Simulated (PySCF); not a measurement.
Si(OMe)(NH2) (CH5NOSi), SMILES CO[Si]N (connectivity only; charge and spin as stated), neutral, multiplicity 1. Atoms are numbered in the order given.

```xyz
9

Si     0.7073    -0.8246     0.0000
O      0.6347     0.8541     0.0000
C     -0.4662     1.7274     0.0000
H     -1.1031     1.5894    -0.8944
H     -0.1042     2.7679     0.0000
H     -1.1031     1.5894     0.8944
N     -0.9757    -1.2487     0.0000
H     -1.7861    -0.6329     0.0000
H     -1.2570    -2.2258     0.0000
```

Coordinates come from a B3LYP-D3(BJ)/def2-SVP optimisation. One conformer was computed; it need not be the lowest.

Method: PySCF with ωB97X/def2-TZVP.

ESP charges are fitted to the potential on shells at 1.4 to 2.0 van der Waals radii. Atomic charges (e):

```json
[
 {"atom": "Si1", "meta-Löwdin": "0.61", "Löwdin": "0.06", "ESP fit": "-0.04", "Mulliken": "0.33", "IAO": "0.71"},
 {"atom": "O2", "meta-Löwdin": "-0.59", "Löwdin": "0.01", "ESP fit": "-0.12", "Mulliken": "-0.35", "IAO": "-0.62"},
 {"atom": "C3", "meta-Löwdin": "-0.11", "Löwdin": "-0.38", "ESP fit": "-0.24", "Mulliken": "-0.21", "IAO": "-0.19"},
 {"atom": "H4", "meta-Löwdin": "0.10", "Löwdin": "0.10", "ESP fit": "0.13", "Mulliken": "0.11", "IAO": "0.12"},
 {"atom": "H5", "meta-Löwdin": "0.12", "Löwdin": "0.11", "ESP fit": "0.10", "Mulliken": "0.13", "IAO": "0.15"},
 {"atom": "H6", "meta-Löwdin": "0.10", "Löwdin": "0.10", "ESP fit": "0.13", "Mulliken": "0.11", "IAO": "0.12"},
 {"atom": "N7", "meta-Löwdin": "-0.69", "Löwdin": "-0.29", "ESP fit": "-0.42", "Mulliken": "-0.59", "IAO": "-0.82"},
 {"atom": "H8", "meta-Löwdin": "0.23", "Löwdin": "0.14", "ESP fit": "0.21", "Mulliken": "0.23", "IAO": "0.26"},
 {"atom": "H9", "meta-Löwdin": "0.24", "Löwdin": "0.15", "ESP fit": "0.26", "Mulliken": "0.24", "IAO": "0.27"}
]
```

Give the Mayer and Wiberg (Löwdin basis) orders of the bonds. (An estimate is asked for; the answer gives what the named calculation found.)


```csv
bond,Mayer,Wiberg
Si1–O2,1.08,1.67
O2–C3,0.94,1.54
C3–H4,0.97,0.94
C3–H5,0.98,0.94
C3–H6,0.97,0.94
Si1–N7,1.11,1.74
N7–H8,0.91,0.96
N7–H9,0.92,0.96
```
